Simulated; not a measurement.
Species: the aluminium ion Al+. Configuration: [He] 2s2 2p5 3s2 4s1 (not the ground configuration).

Calculated with a radial shooting solver on a logarithmic mesh with Libxc functionals: non-relativistic Kohn-Sham, r2SCAN, spin-unpolarised, spherical densities, point nucleus; meta-GGA in the generalised Kohn-Sham scheme.

Energy parts (hartree):
part                      energy
total                 -238.91567
kinetic                238.56193
electron-nucleus      -559.22398
Hartree                 99.05809
exchange-correlation   -17.31172

Orbitals (lengths in bohr, moments of r in powers of bohr; <r^-3> diverges for s and p1/2):
orbital  occ.  eigenvalue (hartree)  <r^-3>      <r^4>    <r^2>     <r>
1s          2             -57.31364       -  0.0009898  0.01953  0.1204
2s          2              -5.26156       -     0.3519   0.4383  0.6065
2p          5              -3.82644   38.60     0.3700   0.4106  0.5721
3s          2              -0.81191       -      38.10    4.883   2.065
3p          0              -0.53690   3.189      73.99    6.544   2.366
4s          1              -0.22488       -       1525    32.97   5.447
3d          0              -0.21014  0.1087      499.1    16.19   3.652

The highest occupied level is 4s at -6.119 eV. The configuration is held as typed, so some empty levels lie below it. Virial ratio -V/T = 2.00148. The electron density at the nucleus is 1415 e/bohr^3. The density falls to 0.001 e/bohr^3 at r = 4.64 bohr. Summed over all electrons, <r^2> = 45.70 bohr^2, which gives a Langevin (diamagnetic) susceptibility term of -36.2 x 10^-6 cm^3/mol.

The calculation behind this took 0.08 s of wall time on one thread (processor not recorded).
